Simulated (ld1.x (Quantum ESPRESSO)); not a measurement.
LDA (PZ) TM semilocal dataset for cerium (Ce), scalar-relativistic all-electron reference.

Ce, norm-conserving Troullier–Martins (semilocal form), made with ld1.x (Quantum ESPRESSO) 7.5 (LDA (PZ), scalar-relativistic). Core [Kr] 4d10, reference 4f1 5s2 5p6 5d1 6s1.5 6p0 (charge +0.5). Waves: 5s (bound): rc 1.80 bohr; 5p (bound): rc 1.80 bohr; 4f (bound): rc 0.90 bohr; 5d (bound): rc 3.45 bohr. Local part: the d channel. Core correction: Bessel-smoothed model core, default radius (core density twice the valence density).

Occupied shells without a wave of their own: 6s. They enter only through the test configuration that unscreens the potential, and ld1.x also counts them in the model core charge.

Tests: 4f1 5s2 5p6 5d1 6s2 6p0; 4f1 5s2 5p6 5d1 6s1 6p0; 4f1 5s2 5p6 5d1 6s0 6p0; 4f2 5s2 5p6 5d0 6s2 6p0; 4f1 5s2 5p5 5d1 6s2 6p0; 4f2 5s2 5p6 5d0 6s1 6p0; 4f1 5s2 5p6 5d2 6s1 6p0. Which has the largest error in its energy relative to the reference configuration, and how large is it?

4f1 5s2 5p6 5d1 6s0 6p0, with -636 meV (all-electron minus pseudo) on +15.09 eV.

ld1.x takes every shell without a wave as core, so the model core holds the 6s electrons as well and exchange and correlation see them twice. This cancels in the reference configuration, but the file is broken for other ones, and its errors say nothing about a proper core correction.

The run behind this took 2.8 s (wall time) on one thread (processor not recorded).
